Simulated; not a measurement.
The same path of CH3AlF2 + H2 (9 atoms, charge 0, multiplicity 1) was run twice with different band settings. Lost on the way: Al1–C2, H8–H9. Made: Al1–H8, C2–H9.

Theory: RKS r2SCAN/def2-SVP.

Relaxed end points:

```xyz
9
Properties=species:S:1:pos:R:3
Al 0.017 -0.071 0.416
C 0.030 0.338 2.299
H -0.909 0.037 2.792
H 0.866 -0.159 2.819
H 0.150 1.421 2.470
F 1.432 -0.228 -0.447
F -1.384 -0.021 -0.487
H -0.660 -2.168 0.345
H 0.029 -2.292 0.648
```

```xyz
9
Properties=species:S:1:pos:R:3
Al -0.105 -0.601 -0.164
C -0.002 -0.172 2.380
H -0.928 0.397 2.518
H 0.538 -0.288 3.328
H 0.679 0.372 1.702
F 1.213 0.360 -0.520
F -1.593 0.144 -0.165
H 0.012 -2.160 -0.262
H -0.242 -1.195 2.038
```

Common settings: movable images 5; climbing image yes; spring 5.0 eV/Å²; optimiser quadratic models (default); start path through a guess of the saddle point; iteration limit 60; end points relaxed.

| run | force threshold |
| --- | --- |
| 1 | 0.03 eV/Å |
| 2 | 0.2 eV/Å |

What does each run give, and how far can it be trusted?

Run 1: converged after 10 iterations, highest image 1.304 eV above the first end. A vibrational analysis at the climbing image gives one clearly imaginary mode, 1309i cm⁻¹: a first-order saddle point.
Run 2: converged after 8 iterations, highest image 1.306 eV above the first end. The threshold of 0.2 eV/Å is loose, so the images may lie well off the minimum-energy path. Another band between the same ends (5 images) ends at a top of the same energy, where a vibrational analysis finds 1 clearly imaginary mode.
The orbitals stay closed-shell, which can raise the energy where a bond breaks towards radicals; this wasn't checked here.

Wall times: r2SCAN/def2-SVP relaxation (2 runs, 9 atoms), 34 to 49 s each; r2SCAN/def2-SVP vibrational analysis, 73 s; r2SCAN/def2-SVP path search (2 runs, 9 atoms), 1.8 to 2.1 min each. They ran on 2 threads of Arm Neoverse V1. Launch command: `dft run input.yaml --threads 2 --pin off --max-ram 3072MiB --backend cpu --events-out ev --progress --plain --runs-dir out`. The times give a sense of scale, and aren't a controlled comparison. The hosts were shared, and the program was a development build.
